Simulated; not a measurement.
The multiplicity was assumed; other spin states weren't computed. def2 core potentials replace the inner electrons of Mo. The geometry has D3h symmetry (within 0.05 Å) and had no frequency check at the DFT level, so a distortion to lower symmetry isn't ruled out.

Species: Mo3O9 started as a ring (charge 0, multiplicity 1).

These are the program with r2SCAN-D4/def2-SVP values and carry that method's errors. No frequencies were computed at this level.

Input:
```yaml
crystal:
  periodic: [false, false, false]
  atoms:
    - { symbol: Mo, position_ang: [1.9244, -0.00211, -0.000807] }
    - { symbol: Mo, position_ang: [-0.959791, 1.667905, 0.0014] }
    - { symbol: Mo, position_ang: [-0.964509, -1.665695, -0.001294] }
    - { symbol: O, position_ang: [0.808807, 1.397196, -0.000705] }
    - { symbol: O, position_ang: [-1.6152, 0.001608, -0.001894] }
    - { symbol: O, position_ang: [0.805493, -1.399204, -0.001] }
    - { symbol: O, position_ang: [2.848405, -0.003313, 1.34719] }
    - { symbol: O, position_ang: [2.847695, -0.003017, -1.34931] }
    - { symbol: O, position_ang: [-1.418882, 2.46481, 1.352401] }
    - { symbol: O, position_ang: [-1.422192, 2.472305, -1.343899] }
    - { symbol: O, position_ang: [-1.427408, -2.46469, 1.347309] }
    - { symbol: O, position_ang: [-1.427018, -2.465895, -1.349291] }
basis:
  gaussian: { orbitals: def2-svp }
hamiltonian:
  xc: r2scan
  dispersion: d4
relax:
  max_steps: 150
```

Output:

```
Functional definition: r2SCAN
2196 factors; their error is unknown
mean field evaluation 1: about -23936.3322 eV, gradient 1.7e2 eV
mean field evaluation 2: about -23235.0595 eV, gradient 5.8e2 eV
mean field evaluation 4: about -23977.3177 eV, gradient 6.0e1 eV
mean field evaluation 8: about -23983.7127 eV, gradient 7.7e-1 eV
mean field evaluation 16: about -23983.6463 eV, gradient 1.3e-2 eV
mean field -23983.64629286 eV, -881.3827445633 hartree, gradient 1.3e-5 eV, S^2 0.000000; 0 other end points of the search recorded, 0 dependent functions left out
reference -23983.64633180 eV, -881.3827459942 hartree; 57, 57 occupied and 162, 162 virtual orbitals, 2196 factors
relax step   1: F+E_penalty+E_count = -23983.81075391 eV  Δ(F+E_penalty+E_count) = +0.000e0 eV  max|allowed force component| = 2.735e0 eV/Å  Δτ_max = 0.0000 Å  (40 SCF iters, accepted)
these checks for a lower state are left out or cut short: starts, cluster_reference, orbital_swaps, neighbouring_geometries, increment
2196 factors; their error is unknown
mean field evaluation 32: about -23985.2577 eV, gradient 1.5e-4 eV
mean field -23985.25765709 eV, -881.4419611066 hartree, gradient 1.0e-5 eV, S^2 0.000000; 0 other end points of the search recorded, 0 dependent functions left out
reference -23985.25769703 eV, -881.4419625744 hartree; 57, 57 occupied and 162, 162 virtual orbitals, 2196 factors
relax step   2: F+E_penalty+E_count = -23985.42155259 eV  Δ(F+E_penalty+E_count) = -1.611e0 eV  max|allowed force component| = 3.122e-1 eV/Å  Δτ_max = 0.1509 Å  (43 SCF iters, accepted)
these checks for a lower state are left out or cut short: starts, cluster_reference, orbital_swaps, neighbouring_geometries, increment
2196 factors; their error is unknown
mean field -23985.28682028 eV, -881.4430328338 hartree, gradient 1.9e-5 eV, S^2 0.000000; 0 other end points of the search recorded, 0 dependent functions left out
reference -23985.28686036 eV, -881.4430343067 hartree; 57, 57 occupied and 162, 162 virtual orbitals, 2196 factors
relax step   3: F+E_penalty+E_count = -23985.45194117 eV  Δ(F+E_penalty+E_count) = -3.039e-2 eV  max|allowed force component| = 7.732e-2 eV/Å  Δτ_max = 0.0354 Å  (36 SCF iters, accepted)
these checks for a lower state are left out or cut short: starts, cluster_reference, orbital_swaps, neighbouring_geometries, increment
2196 factors; their error is unknown
mean field -23985.28836074 eV, -881.4430894449 hartree, gradient 2.5e-5 eV, S^2 0.000000; 0 other end points of the search recorded, 0 dependent functions left out
reference -23985.28840084 eV, -881.4430909183 hartree; 57, 57 occupied and 162, 162 virtual orbitals, 2196 factors
relax step   4: F+E_penalty+E_count = -23985.45322477 eV  Δ(F+E_penalty+E_count) = -1.284e-3 eV  max|allowed force component| = 4.705e-2 eV/Å  Δτ_max = 0.0065 Å  (38 SCF iters, accepted)
these checks for a lower state are left out or cut short: starts, cluster_reference, orbital_swaps, neighbouring_geometries, increment
2196 factors; their error is unknown
mean field -23985.28841797 eV, -881.4430915480 hartree, gradient 2.3e-5 eV, S^2 0.000000; 0 other end points of the search recorded, 0 dependent functions left out
reference -23985.28845807 eV, -881.4430930216 hartree; 57, 57 occupied and 162, 162 virtual orbitals, 2196 factors
relax step   5: F+E_penalty+E_count = -23985.45329277 eV  Δ(F+E_penalty+E_count) = -6.801e-5 eV  max|allowed force component| = 6.721e-4 eV/Å  Δτ_max = 0.0010 Å  (29 SCF iters, accepted)
2196 factors; their error is unknown
mean field evaluation 64: about -23985.3486 eV, gradient 9.2e-1 eV
mean field -23985.28841797 eV, -881.4430915480 hartree, gradient 2.2e-5 eV, S^2 0.000000; 1 other end points of the search recorded, 0 dependent functions left out
reference -23985.28845807 eV, -881.4430930216 hartree; 57, 57 occupied and 162, 162 virtual orbitals, 2196 factors
Total energy: -23985.45333287 eV, -881.4491520589 hartree
Atom 0 at     2.034862    -0.002513    -0.001002 Å, force     0.000147     0.000353    -0.000048 eV/Å
Atom 1 at    -1.015222     1.763465     0.001766 Å, force    -0.000517    -0.000197    -0.000137 eV/Å
Atom 2 at    -1.019554    -1.760977    -0.001242 Å, force     0.000216    -0.000331    -0.000087 eV/Å
Atom 3 at     0.852945     1.473144    -0.000251 Å, force     0.000672     0.000082     0.000182 eV/Å
Atom 4 at    -1.702162     0.002063    -0.001155 Å, force    -0.000222     0.000601     0.000335 eV/Å
Atom 5 at     0.849366    -1.475245    -0.001286 Å, force    -0.000259    -0.000526    -0.000099 eV/Å
Atom 6 at     3.029355    -0.004265     1.354042 Å, force    -0.000050     0.000020     0.000342 eV/Å
Atom 7 at     3.028794    -0.003213    -1.356457 Å, force    -0.000035     0.000006    -0.000343 eV/Å
Atom 8 at    -1.510200     2.622086     1.359315 Å, force    -0.000032     0.000029     0.000310 eV/Å
Atom 9 at    -1.512626     2.627854    -1.351223 Å, force     0.000029    -0.000064    -0.000421 eV/Å
Atom 10 at    -1.517736    -2.621273     1.354072 Å, force     0.000008     0.000006     0.000296 eV/Å
Atom 11 at    -1.518023    -2.621226    -1.356479 Å, force     0.000042     0.000023    -0.000330 eV/Å
Dipole moment:     0.000208     0.000012    -0.000613 e Å
```

Cost: very roughly 4 core-minutes.
